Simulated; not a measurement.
Reactions of `[GeH3][CH]1C=N1`.

Computed with an electronic-structure code on PBE0-D4/def2-TZVP structures; ΔE is electronic, products minus reactants. CCSD(T)/CBS adds triple-zeta CCSD(T) − MP2 to the extrapolated MP2 energy (def2 sets, frozen cores). This one scheme is used for every species. For As, Ge outer-core shells are correlated without core-valence functions, which leaves a few kJ/mol of doubt a bond. Scalar relativity is left out up to krypton. One conformer a species, not always the lowest.

(1) Order these by ΔE at CCSD(T)/CBS, lowest first. (An estimate is asked.)
A. `[GeH3][CH]1C=N1` + HCl → `[Cl][GeH3]` + `C1=NC1`
B. `[GeH3][CH]1C=N1` + `OCS` → `OC[S][GeH3]` + `C1=NC1`
C. `[GeH3][CH]1C=N1` + `OC(F)F` → `O[C](F)(F)[GeH3]` + `C1=NC1`
D. `[GeH3][CH]1C=N1` + `C=N` → `C=NC1C=N1` + GeH₄
E. `[GeH3][CH]1C=N1` + `O[AsH2]` → `O[AsH][GeH3]` + `C1=NC1`

Largest T1 diagnostic: 0.013, for `C=NC1C=N1`.

## Answers

(1) A (-87.5 kJ/mol), B (-69.6 kJ/mol), E (-52.0 kJ/mol), D (+6.4 kJ/mol), C (+32.4 kJ/mol).

Wall-clock times of runs on species here: PBE0-D4/def2-TZVP vibrational analysis (11 runs), 1.5 s to 3 min each. They ran on 2 to 4 threads of Arm Neoverse V1 or Intel Xeon Platinum 8488C (where recorded). Some shared hosts; development build.
